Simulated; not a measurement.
Species: Fm3+. Configuration: [Hg] 5f11 6p5.5 6d0.5 (fractional occupations, a model configuration). Calculated with a radial shooting solver on a logarithmic mesh with Libxc functionals: Dirac Kohn-Sham, BP86, spin-unpolarised, spherical densities, finite nucleus; open shells fill j = l - 1/2 first; Fermi nuclear charge, rms radius 5.89 fm (estimated from 0.836 A^(1/3) + 0.57 fm).

Normalised radial functions P(r) = r R(r) (large component), r in bohr:

```
   r/bohr * 5f7/2 (the largest magnitude, 1.03, reaches the edge; | marks zero)
 0.001256                             *
 0.001463                             *
 0.001703                             *
 0.001982                             *
 0.002308                             *
 0.002687                             *
 0.003128                             *
 0.003641                             *
 0.004239                             *
 0.004934                             *
 0.005791                             *
 0.006741                             *
 0.007848                             *
 0.009136                             *
  0.01064                             *
  0.01238                             *
  0.01441                             *
  0.01678                             *
  0.01954                             *
  0.02274                             *
  0.02648                             *
  0.03107                             *
  0.03617                             *
  0.04211                             |*
  0.04902                             |*
  0.05707                             | *
  0.06644                             |  *
  0.07734                             |   *
  0.09004                             |    *
   0.1048                             |      *
    0.122                             |        *
   0.1432                             |          *
   0.1667                             |            *
   0.1941                             |             *
   0.2259                             |             *
    0.263                             |           *
   0.3062                             |       *
   0.3565                             | *
    0.415                        *    |
   0.4831                *            |
   0.5624          *                  |
   0.6547     *                       |
   0.7684  *                          |
   0.8945  *                          |
    1.041    *                        |
    1.212       *                     |
    1.411           *                 |
    1.643               *             |
    1.913                   *         |
    2.227                      *      |
    2.592                         *   |
    3.018                          *  |
    3.541                            *|
    4.123                            *|
    4.799                             *
    5.587                             *
    6.505                             *
    7.572                             *
```

5f7/2: eigenvalue -34.696 eV, 1 radial node at r = 0.373 bohr, <r> = 1.08 bohr, 90 % of the charge inside 1.71 bohr.

Timing: the calculation behind this took 0.2 s of wall time on one thread (processor not recorded).
